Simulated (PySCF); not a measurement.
Predicted microwave data (wB97X-D/def2-SVPD in PySCF (dipole) on a GFN2-xTB geometry, gas phase) for one isomer of C4H9FSi:

```
Rotational constants : A = 3670, B = 2282, C = 1457 MHz
Dipole components    : |μa| = 0.05 D, |μb| = 2.17 D, |μc| = 0.00 D
Inertial defect      : -12.29 u·Å²
κ                    : -0.25
```

Task: Which candidate fits, each taken in the one conformer that was computed?
A. `[F:1][C@H:2]1[CH2:3][CH2:4][SiH2:5][CH2:6]1` with F1–C2–C3–C4 173°, C2–C3–C4–Si5 -38°, C3–C4–Si5–C6 14°, C4–Si5–C6–C2 13°
B. `[F:1][SiH:2]1[CH2:3][CH2:4][CH2:5][CH2:6]1` with F1–Si2–C3–C4 -128°, Si2–C3–C4–C5 38°, C3–C4–C5–C6 -51°, C4–C5–C6–Si2 37°
C. `[CH3:1][Si@H:2]1[CH2:3][C@H:4]([F:5])[CH2:6]1` with C1–Si2–C3–C4 104°, Si2–C3–C4–F5 130°, C3–C4–C6–Si2 -10°, C1–Si2–C6–C4 -104°
D. `[CH3:1]/[C:2]([SiH3:3])=[CH:4]/[CH2:5][F:6]` with C2–C4–C5–F6 0°
E. `[CH2:1]=[C:2]([F:3])[CH2:4][CH2:5][SiH3:6]` with C1–C2–C4–C5 -106°, C2–C4–C5–Si6 -179°
F. `[CH3:1][C@@H:2]1[SiH2:3][CH2:4][C@H:5]1[F:6]` with C1–C2–Si3–C4 -132°, C2–Si3–C4–C5 12°, Si3–C4–C5–F6 -136°, C1–C2–C5–C4 140°

Result: D. It is C/C([SiH3])=C/CF, an asymmetric top, point group Cs. The candidates at the same level (rigid rotor, commonest isotopes):

| SMILES | A (MHz) | B (MHz) | C (MHz) | μa (D) | μb (D) | μc (D) | Δ (u·Å²) | point group | rotor |
| --- | --- | --- | --- | --- | --- | --- | --- | --- | --- |
| C/C([SiH3])=C/CF | 3670 | 2282 | 1457 | 0.05 | 2.17 | 0.00 | -12.29 | Cs | asymmetric top |
| C=C(F)CC[SiH3] | 7275 | 1151 | 1064 | 0.56 | 1.20 | 0.01 | -33.56 | C1 | near-prolate asymmetric top |
| F[SiH]1CCCC1 | 4767 | 2303 | 1865 | 1.82 | 0.07 | 0.83 | -54.44 | C1 | asymmetric top |
| C[Si@H]1C[C@H](F)C1 | 6666 | 1654 | 1548 | 2.42 | 0.00 | 0.69 | -54.97 | Cs | near-prolate asymmetric top |
| F[C@H]1CC[SiH2]C1 | 5155 | 2149 | 1639 | 1.72 | 0.51 | 0.39 | -24.89 | C1 | asymmetric top |
| C[C@@H]1[SiH2]C[C@H]1F | 3459 | 2682 | 1683 | 1.73 | 0.21 | 0.50 | -34.31 | C1 | asymmetric top |

`F[SiH]1CCCC1` has A 30 % too high; `C[Si@H]1C[C@H](F)C1` has A 82 % too high; `F[C@H]1CC[SiH2]C1` has A 40 % too high; `C[C@@H]1[SiH2]C[C@H]1F` has B 18 % too high; `C=C(F)CC[SiH3]` has A 98 % too high. In the right answer the mirror of this Cs structure is the ab plane, so μc vanishes by symmetry. No structure here is proved a minimum.

Time and hardware: 6 timed runs behind this (TDDFT wB97X-D/def2-SVPD; inputs of 15 atoms) took 32 to 62 s of wall time each (median 41 s), on one thread of various Arm Neoverse and Intel Xeon processors. The hosts were shared, so the times are rough.
